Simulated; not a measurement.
These are the eigenvalues of the occupied orbitals of an atom or ion with whole-number occupations (eV). Method: Dirac Kohn-Sham, BLYP, spin-unpolarised, spherical densities, finite nucleus; Fermi nuclear charge, rms radius of each element as measured or else 0.836 A^(1/3) + 0.57 fm; computed with a radial shooting solver on a logarithmic mesh with Libxc functionals.

| orbital | eigenvalue |
|---|---|
| 1s1/2 | -119006.8 |
| 2s1/2 | -22531.38 |
| 2p1/2 | -21768.50 |
| 2p3/2 | -17728.69 |
| 3s1/2 | -5902.357 |
| 3p1/2 | -5549.755 |
| 3p3/2 | -4616.188 |
| 3d3/2 | -4050.617 |
| 3d5/2 | -3862.260 |
| 4s1/2 | -1704.308 |
| 4p1/2 | -1543.829 |
| 4p3/2 | -1298.500 |
| 4d3/2 | -1041.070 |
| 4d5/2 | -996.0097 |
| 4f5/2 | -657.7401 |
| 4f7/2 | -645.8391 |
| 5s1/2 | -573.4979 |
| 5p1/2 | -509.6972 |
| 5p3/2 | -448.4175 |
| 5d3/2 | -352.4012 |
| 5d5/2 | -342.5985 |

Which element is it, and in what charge state? The configuration may be excited. Open shells, if any, fill j = l - 1/2 first.

Answer. Z = 93, neptunium, charge +15: Np15+ in [Xe] 4f14 5d10. The list shows which subshells hold electrons but not how many an open one holds; the 1s level, -4373.4 hartree, gives Z - s = 93.5 by -(Z - s)^2/2, which with screening and relativity narrows Z to a few neighbours, and the depths of the outer levels then fix element, charge and occupations together.

Timing: the calculation behind this needed 0.22 s (wall time) on one thread of Arm Neoverse N1. The host was shared with other jobs, which can slow a run.
